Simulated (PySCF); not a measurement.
pyridine (C$_{5}$H$_{5}$N), singlet, at a GFN2-xTB geometry. Base run: PySCF with PBE0/STO-3G.

PySCF was given this input:
```python
from pyscf import gto, scf, dft

mol = gto.M(
    atom='''
N     0.00742982   -0.00202824    1.39890042
C    -0.00729504    0.00199145   -1.37352275
C     0.00593743    1.13226510    0.72050688
C     0.00169873   -1.13434967    0.71724306
C    -0.00577111   -1.19111707   -0.66858228
C    -0.00131259    1.19305082   -0.66514919
H    -0.01303551    0.00355852   -2.45435009
H     0.01080092    2.03373642    1.31980399
H     0.00318739   -2.03755505    1.31394154
H    -0.01026046   -2.14122739   -1.18042206
H    -0.00224565    2.14464139   -1.17425062
''',
    basis='sto-3g',
    verbose=4,
)

mf = dft.RKS(mol)
mf.xc = 'pbe0'
mf.kernel()
```

Variants of this job, named by their change:

```csv
change,ΔE vs base (µEh),grid points,electrons on the grid
base,0.0,133536,42.00003
grids.level = 2,0.5,93896,42.00003
"grids.atom_grid = (99, 590)",0.9,353336,42.00000
grids.radi_method = gauss_chebyshev,0.0,129720,42.00003
grids.level = 5,1.5,374704,42.00000
grids.prune = off,0.0,211400,42.00003
grids.radi_method = delley,-0.1,141776,42.00003
"grids.atom_grid = (30, 110)",-573,27048,42.00049
grids.level = 7,1.5,768216,42.00000
grids.level = 4,0.8,249456,42.00000
grids.level = 1,-27.7,43384,42.00014
```
